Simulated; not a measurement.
Reactions of C3H8BNSi, SMILES `CN=CB1C[SiH2]1`.

Program: an electronic-structure code. Geometries: PBE0-D4/def2-TZVP. ΔE: electronic, gas phase. CBS: MP2 limit from def2 TZ/QZ plus the TZ coupled-cluster correction, frozen cores. This one scheme is used for every species, atoms too. Double bonds are as drawn, so ΔE can hold a change between cis and trans. DFT in def2-TZVPP. B3LYP here is the variant with VWN-RPA as its local correlation; programs differ in this. Open shells (•) are unrestricted, without spin–orbit coupling. Spin–orbit coupling would lower the free atoms: a little for B, C, Si. Elements past krypton have def2 core potentials. Bonds to Br, I are less sure, by a few kJ/mol each and by 10 to 20 or more in all where they break to atoms, as the def2 sets lack core-valence functions. Scalar relativity is left out up to krypton. Each species was taken in one conformer, which may not be the lowest.

```tsv
reaction	ωB97X-V (kcal/mol)	B2PLYP (kcal/mol)	CCSD/CBS(def2) (kcal/mol)	B3LYP-D4 (kcal/mol)
`C/N=C\B1C[SiH2]1` + `C/N=C/Cl` → `ClB1C[SiH2]1` + `C/N=C\C=N\C`	-26.6	-27.1	-27.5	-26.4
`C/N=C\B1C[SiH2]1` + HI → `IB1C[SiH2]1` + `C=NC`	-15.8	-16.9	-17.5	-15.4
`C/N=C\B1C[SiH2]1` + NH₃ → `NB1C[SiH2]1` + `C=NC`	-31.3	-31.0	-30.4	-30.3
`C/N=C\B1C[SiH2]1` + NH₃ → `C/N=C\N` + `B1C[SiH2]1`	2.2	2.5	4.2	2.9
`C/N=C\B1C[SiH2]1` + CH₃OH → `COB1C[SiH2]1` + `C=NC`	-32.7	-32.6	-31.8	-32.0
`C/N=C\B1C[SiH2]1` → B• + 3 C• + 8 H• + N• + Si•	1260.8	1245.0	1230.4	1261.6
`C/N=C\B1C[SiH2]1` → `BC1=NC([SiH3])C1`	-5.7	-3.1	-5.0	-2.2
`C/N=C\B1C[SiH2]1` → `BC1(C)[SiH2]C1=N`	-6.8	-6.4	-6.3	-6.5
`C/N=C\B1C[SiH2]1` + HBr → `BrB1C[SiH2]1` + `C=NC`	-18.5	-19.2	-19.4	-17.8
`C/N=C\B1C[SiH2]1` + `[SiH3]P` → `PB1C[SiH2]1` + `C/N=C\[SiH3]`	1.9	2.2	2.1	2.1
```

Q: Give the CCSD(T)/CBS values in the same order. (Best estimate.)

A: Computed: -27.0, -17.5, -29.1, 4.4, -30.9, 1251.7, -3.8, -7.4, -18.9, 2.2 kcal/mol.

Largest T1 diagnostic: 0.017, for `PB1C[SiH2]1`.

Wall times of runs on species here (2 to 14 atoms): PBE0-D4/def2-TZVPP single point (20 runs), 0.35 to 7.5 s each; B3LYP-D4/def2-TZVPP single point (20 runs), 0.4 to 11 s each; wB97X-V/def2-TZVPP single point (20 runs), 0.9 to 20 s each; PBE0-D4/def2-TZVP relaxation (20 runs), 2 s to 2.3 min each; CCSD(T)/def2-TZVPP single point (20 runs), 0.8 s to 21 min each; PBE0-D4/def2-TZVP vibrational analysis (16 runs), 3.5 s to 4.9 min each. They ran on 2 to 4 threads of various AMD EPYC, Arm Neoverse and Intel Xeon processors (where recorded). Some hosts were shared with other jobs. The program was a development build.
